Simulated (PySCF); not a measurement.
C5H6O, SMILES C=C[C@H]1C=CO1.

The structure is a stationary point at ωB97X-D3(BJ)/def2-SVP. The structure was generated by enumeration; whether it is a known compound was not checked. One conformer was computed; it need not be the lowest.

Two levels are set side by side: TDDFT-PBE/def2-SVPD (PySCF) and TDDFT-CAM-B3LYP/def2-SVPD (PySCF). Vertical, same geometry. The lowest singlet is HOMO→LUMO 87 % with PBE and HOMO→LUMO 97 % with the other functional; states are paired by order. Differences are taken from unrounded values.

| quantity | TDDFT-CAM-B3LYP |
|---|---|
| lowest singlet excitation (eV) | 6.02 |
| lowest triplet excitation (TDA) (eV) | 3.92 |
| first bright state (f over 0.05) (eV) | 6.02 |
| its oscillator strength | 0.06 |

Task: What does TDDFT-PBE give, and how far is it from TDDFT-CAM-B3LYP? (Estimate from the structure and the level; the computed values follow.)

Result: 
| quantity | TDDFT-PBE | TDDFT-PBE minus TDDFT-CAM-B3LYP |
|---|---|---|
| lowest singlet excitation (eV) | 4.57 | -1.46 |
| lowest triplet excitation (TDA) (eV) | 3.94 | 0.02 |
| first bright state (f over 0.05) (eV) | 6.99 | 0.96 |
| its oscillator strength | 0.20 | 0.15 |

Functionals without exact exchange tend to place singlet excitations lower, as here. Differences between two approximate levels are no errors against the true value.

Rough cost on one machine, each run with all the roots and properties that it gave: TDDFT-CAM-B3LYP against TDDFT-PBE about 6 times.
